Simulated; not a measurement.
The terbium ion Tb2+, 63 electrons, occupied as [Xe] 4f9 (the NIST ground configuration).

All-electron calculation, Dirac Kohn-Sham, PBE, spin-unpolarised, spherical densities, point nucleus; open shells are shared between the two j in proportion to 2j + 1. Program: a radial shooting solver on a logarithmic mesh with Libxc functionals.

Energy parts (hartree):
| part | energy |
|---|---|
| total | -11718.2208 |
| kinetic | 12817.8131 |
| electron-nucleus | -28817.6380 |
| Hartree | 4538.5518 |
| exchange-correlation | -256.9478 |

Orbitals (lengths in bohr, moments of r in powers of bohr; r(max) is where P^2 peaks; r(90%) holds 90 % of the orbital's charge):
| orbital | occ. | eigenvalue (hartree) | r(90%) | <r> | <1/r> | r(max) |
|---|---|---|---|---|---|---|
| 1s1/2 | 2 | -1904.342 | 0.0389 | 0.02150 | 73.13 | 0.01364 |
| 2s1/2 | 2 | -315.9322 | 0.142 | 0.09095 | 17.48 | 0.07766 |
| 2p1/2 | 2 | -300.2292 | 0.125 | 0.07589 | 17.45 | 0.05859 |
| 2p3/2 | 4 | -272.7910 | 0.134 | 0.08284 | 15.35 | 0.06451 |
| 3s1/2 | 2 | -70.46155 | 0.351 | 0.2389 | 6.379 | 0.2200 |
| 3p1/2 | 2 | -63.63985 | 0.344 | 0.2286 | 6.293 | 0.2073 |
| 3p3/2 | 4 | -57.97527 | 0.362 | 0.2418 | 5.760 | 0.2197 |
| 3d3/2 | 4 | -46.23579 | 0.334 | 0.2141 | 5.640 | 0.1744 |
| 3d5/2 | 6 | -45.00003 | 0.339 | 0.2182 | 5.508 | 0.1779 |
| 4s1/2 | 2 | -14.35998 | 0.778 | 0.5414 | 2.664 | 0.5051 |
| 4p1/2 | 2 | -11.68818 | 0.805 | 0.5528 | 2.556 | 0.5089 |
| 4p3/2 | 4 | -10.42773 | 0.848 | 0.5829 | 2.374 | 0.5355 |
| 4d3/2 | 4 | -6.03167 | 0.929 | 0.6178 | 2.153 | 0.5421 |
| 4d5/2 | 6 | -5.80409 | 0.945 | 0.6285 | 2.108 | 0.5508 |
| 4f5/2 | 3.85714 | -0.63380 | 1.55 | 0.8846 | 1.524 | 0.5530 |
| 4f7/2 | 5.14286 | -0.60485 | 1.59 | 0.9021 | 1.501 | 0.5583 |
| 5s1/2 | 2 | -2.25370 | 1.91 | 1.326 | 1.004 | 1.183 |
| 5p1/2 | 2 | -1.53586 | 2.19 | 1.493 | 0.8813 | 1.294 |
| 5p3/2 | 4 | -1.37377 | 2.34 | 1.592 | 0.8176 | 1.375 |

The highest occupied level is 4f7/2 at -16.459 eV. The density falls to 0.001 e/bohr^3 at r = 3.43 bohr. For comparison, the ionisation energy in NIST's Atomic Spectra Database is 21.82 eV (semi-empirical). In exact Kohn-Sham theory the highest level is minus the ionisation energy, but local and semilocal functionals leave it too shallow, through self-interaction and a potential that decays too fast; potentials with the right tail come closer.

Beside tabulated values, note that spin-unpolarised runs miss the spin-polarisation part of the exchange energy of open shells.

The calculation behind this took 0.18 s of wall time on one thread (processor not recorded).
